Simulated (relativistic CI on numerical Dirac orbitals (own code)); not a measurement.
## Am⁵⁺: 5f valence photoemission

Computed with this model: Dirac-Coulomb-Breit CI, separate exchange-only KLI orbitals for each configuration, model QED, multiplet model of photoemission in the sudden approximation, unscaled Slater integrals; configurations [Rn] 5f4 → [Rn] 5f3; 80 K; Lorentzian 0.14 eV and Gaussian 0.3 eV FWHM. Energies are those of the free ion, without screening or charge transfer. The energies are binding energies and can lie tens of eV above those of solids. S is read from ⟨S²⟩ = S(S + 1).

Computed curve for free ion, scaled to 100 at the maximum (points under 2 are left out and the grid is thinned):

| Energy (eV) | Intensity |
| --- | --- |
| 67.4 | 2.7 |
| 67.5 | 3.8 |
| 67.6 | 6.1 |
| 67.7 | 11.6 |
| 67.9 | 54.2 |
| 68.0 | 88.7 |
| 68.1 | 100.0 |
| 68.2 | 76.0 |
| 68.3 | 41.2 |
| 68.4 | 18.8 |
| 68.5 | 9.2 |
| 68.6 | 5.7 |
| 68.8 | 5.4 |
| 68.9 | 8.4 |
| 69.0 | 12.8 |
| 69.1 | 15.1 |
| 69.2 | 12.5 |
| 69.3 | 7.7 |
| 69.4 | 4.3 |
| 69.5 | 3.0 |
| 69.7 | 4.8 |
| 69.8 | 8.9 |
| 69.9 | 14.7 |
| 70.0 | 17.8 |
| 70.1 | 15.0 |
| 70.2 | 9.6 |
| 70.3 | 6.6 |
| 70.4 | 7.2 |
| 70.6 | 17.0 |
| 70.7 | 19.7 |
| 70.8 | 18.4 |
| 70.9 | 18.6 |
| 71.0 | 23.1 |
| 71.1 | 26.2 |
| 71.2 | 22.2 |
| 71.3 | 14.4 |
| 71.5 | 8.6 |
| 71.6 | 7.8 |
| 71.7 | 5.6 |
| 71.8 | 3.3 |

The ground state has S = 1.87, and the centroid lies at 69.15 eV.
